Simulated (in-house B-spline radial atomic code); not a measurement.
**OLYP excitations of Lv4+**

Method: OLYP. Computed with an all-electron radial atomic-structure program (B-spline basis): linear response of the closed shell [Rn] 5f14 6d10 7s2 with the functional's adiabatic kernel; scalar-relativistic (spin-free one-electron X2C), finite nucleus, no spin-orbit coupling, no double excitations, S, P, D and F terms only; shells from n = 5 respond. Only terms of natural parity with L up to 3 were computed.

The configuration is carried over from the isoelectronic series.

Spin-orbit coupling is strong here, so these LS terms don't match observed levels.

Command:
```bash
python run_td.py task.json out
```
Settings (radii: box in bohr, nucleus in fm):
```
Z                        116
electrons                112
configuration            [Rn] 5f14 6d10 7s2
hamiltonian              x2c
method                   optx,lyp
box_radius               19.1
rms_radius               6.12259
intervals                70
```

Cost of the run: 1.9 s on 1 thread of Intel(R) Xeon(R) 6975P-C (Granite Rapids) (shared host).

The lowest states, in the order of their Tamm-Dancoff energies; the method's threshold (minus the highest occupied level) is 56.65 eV. Labels give the largest channel, * marks a mixed state, and oscillator strengths are full-response dipole values. Semilocal kernels can invert the small singlet-triplet splittings of Rydberg terms. Energies in eV:

```json
{"state": "7s → 7p 3P", "full response": "18.804", "Tamm-Dancoff": "18.895", "oscillator strength": "-"}
{"state": "7s → 7p 1P", "full response": "21.140", "Tamm-Dancoff": "21.377", "oscillator strength": "1.23"}
{"state": "6d → 7p 3P", "full response": "25.884", "Tamm-Dancoff": "25.936", "oscillator strength": "-"}
{"state": "6d → 7p 3F", "full response": "25.974", "Tamm-Dancoff": "26.022", "oscillator strength": "-"}
{"state": "6d → 7p 1F", "full response": "?", "Tamm-Dancoff": "?", "oscillator strength": "-"}
{"state": "6d → 7p 1P", "full response": "27.921", "Tamm-Dancoff": "28.117", "oscillator strength": "1.67"}
{"state": "7s → 8s 3S", "full response": "32.07", "Tamm-Dancoff": "32.08", "oscillator strength": "-"}
{"state": "7s → 8s 1S", "full response": "?", "Tamm-Dancoff": "?", "oscillator strength": "-"}
{"state": "7s → 7d 3D", "full response": "33.94", "Tamm-Dancoff": "33.95", "oscillator strength": "-"}
{"state": "7s → 7d 1D", "full response": "34.27", "Tamm-Dancoff": "34.28", "oscillator strength": "-"}
```

(1) Where does 7s → 8s 1S lie?

(2) Where does 6d → 7p 1F lie?

(3) How large is the singlet-triplet splitting of 7s → 7p (P terms) in Tamm-Dancoff?

(4) What polarisabilities and dispersion coefficient does the method give?

Answers

(1) At 32.55 eV in full response, 32.59 eV in Tamm-Dancoff.

(2) At 26.642 eV in full response, 26.648 eV in Tamm-Dancoff.

(3) 2.48 eV, from the unrounded values.

(4) Dipole 7.206 bohr³, quadrupole 15.6 bohr⁵, C6 55.4 hartree·bohr⁶ for two such species.
